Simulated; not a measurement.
**What each rung costs, and what it gives**

Saddle point of C2H8SZn, closed shell (C₂H₆Zn ([CH3][Zn][CH3]) + H₂S → CH₄SZn ([CH3][Zn][SH]) + CH₄; bonds formed: Zn1–S5, C2–H4; bonds broken: Zn1–C2, H4–S5), PBE0-D4/def2-TZVP structure:

| atom | x (Å) | y (Å) | z (Å) |
| --- | --- | --- | --- |
| Zn1 | -0.2202 | -0.2768 | -0.0470 |
| C2 | 0.9080 | 1.1950 | 0.9697 |
| C3 | -0.4626 | -2.1899 | -0.2983 |
| H4 | -0.2188 | 1.5634 | -0.0151 |
| S5 | -1.4316 | 1.6750 | -1.0864 |
| H6 | 1.9160 | 0.9444 | 0.6262 |
| H7 | 0.8675 | 2.2867 | 1.0441 |
| H8 | 0.7720 | 0.8177 | 1.9884 |
| H9 | -1.4796 | -2.4704 | -0.0152 |
| H10 | -0.3262 | -2.4465 | -1.3513 |
| H11 | 0.2392 | -2.7761 | 0.2970 |
| H12 | -0.5636 | 1.6777 | -2.1122 |

Barriers are electronic and count from the start structure reached by relaxing down the imaginary mode.

Program: an electronic-structure code. Basis: as named in each row. Cores are frozen in the correlated methods. The 3s and 3p shells of Cu and Zn are frozen; filled d shells are correlated. B3LYP uses VWN-RPA correlation. Extrapolation: Hartree–Fock as exp(−7.88 √X), correlation as X^−2.97.

Times are rough, for one single point on 8 threads of a shared host (Arm Neoverse V2).

The estimate by CCSD(T) at an estimated basis limit (MP2 extrapolated from triple and quadruple zeta, plus CCSD(T) − MP2 in triple zeta) is 0.966 eV.

```tsv
method	basis	time (s)	barrier (eV)	method less estimate
HF	STO-3G	under 1	2.560	1.594
SPW92	def2-SVP	under 1	0.375	-0.591
B3LYP-D4	6-31G	under 1	0.801	-0.165
PBE-D4	def2-SVP	under 1	0.622	-0.344
PBE0-D4	def2-SVP	under 1	0.743	-0.223
SPW92	def2-TZVPP	1	0.474	-0.492
PBE-D4	def2-TZVPP	2	0.706	-0.260
BLYP-D4	def2-TZVPP	2	0.904	-0.062
BHLYP-D4	def2-TZVPP	2	1.091	0.125
B3LYP-D4	def2-TZVPP	2	0.966	0.000
PBE0-D4	def2-TZVPP	2	0.802	-0.164
CAM-B3LYP-D4	def2-TZVPP	2	1.033	0.067
r2SCAN-D4	def2-TZVPP	3	0.747	-0.219
wB97M-V	def2-SVP	3	0.932	-0.034
PBE-D4	STO-3G	4	1.266	0.300
r2SCAN0-D4	def2-TZVPP	4	0.825	-0.141
CCSD(T)	def2-SVP	4	1.074	0.108
RPA on PBE	def2-TZVPP	4	1.073	0.107
B2PLYP	def2-TZVPP	4	1.000	0.034
PBE-QIDH	def2-TZVPP	4	0.897	-0.069
wB97X-V	def2-TZVPP	6	1.025	0.059
B97M-V	def2-TZVPP	6	0.915	-0.051
wB97M-V	def2-TZVPP	6	1.008	0.042
MP2	def2-QZVPP	17	0.939	-0.027
CCSD(T)	def2-TZVPP	150	1.020	0.054
```

All methods are single points on the PBE0-D4 structures.

No T1 diagnostic of these runs exceeds 0.013.

Exchanges of this kind with a chalcogen hydride build sulfide and selenide films.

Labels in which every atom is bracketed show which atoms are joined, not bond orders.
